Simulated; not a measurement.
Reactions of C₉H₁₀O₂ (`CCc1cccc(C(=O)O)c1`).

Calculated with an electronic-structure code (gas phase, PBE0-D4/def2-TZVP geometries, no zero-point term in ΔE). CCSD(T)/CBS is the MP2 limit (def2-TZVPP, def2-QZVPP) plus CCSD(T) − MP2 in def2-TZVPP, frozen cores. This one scheme is used for every species, atoms too. Functionals use def2-TZVPP. B3LYP here is the variant with VWN-RPA as its local correlation; programs differ in this. No spin–orbit coupling; open shells (•) take unrestricted orbitals. Spin–orbit coupling would lower the free atoms: a little for C, O. Bonds to Br are less sure, by a few kJ/mol each and by 10 to 20 or more in all where they break to atoms, as the def2 sets lack core-valence functions. Scalar relativity is left out up to krypton. Each species was taken in one conformer, which may not be the lowest.

```tsv
reaction	PBE-D4 (eV)	LDA (SPW92) (eV)	B3LYP-D4 (eV)	B97M-V (eV)	CCSD(T)/CBS(def2) (eV)
`CCc1cccc(C(=O)O)c1` + HBr → `O=C(O)c1cccc(Br)c1` + `CC`	0.19	0.28	0.22	0.23	0.27
`CCc1cccc(C(=O)O)c1` + CH₃OH → `COc1cccc(C(=O)O)c1` + `CC`	0.07	-0.02	0.10	0.05	0.22
`CCc1cccc(C(=O)O)c1` + `Brc1ccccc1` → `O=C(O)c1ccccc1Br` + `CCc1ccccc1`	0.27	0.25	0.29	0.30	0.29
`CCc1cccc(C(=O)O)c1` + `CC=N` → `C/C=N/C(=O)O` + `CCc1ccccc1`	0.08	0.06	0.08	0.10	0.12
`CCc1cccc(C(=O)O)c1` → 9 C• + 10 H• + 2 O•	105.60	118.33	101.90	102.20	101.54
`CCc1cccc(C(=O)O)c1` + H₂ → `CCc1ccccc1` + `O=CO`	-0.14	-0.03	-0.18	-0.15	-0.18
```

Largest T1 diagnostic: 0.016, for `O=CO`.

Wall-clock times of runs on species here (2 to 21 atoms): PBE0-D4/def2-TZVPP single point (13 runs), 0.05 to 10 s each on 2 to 5 threads, plus one NVIDIA H100 GPU for 6 of the runs; CCSD(T)/def2-QZVPP single point (5 runs), 0.15 s to 8 min each on 2 threads. They ran on various AMD EPYC and Arm Neoverse processors (where recorded). Some hosts and some GPUs were shared, and the program was a development build.
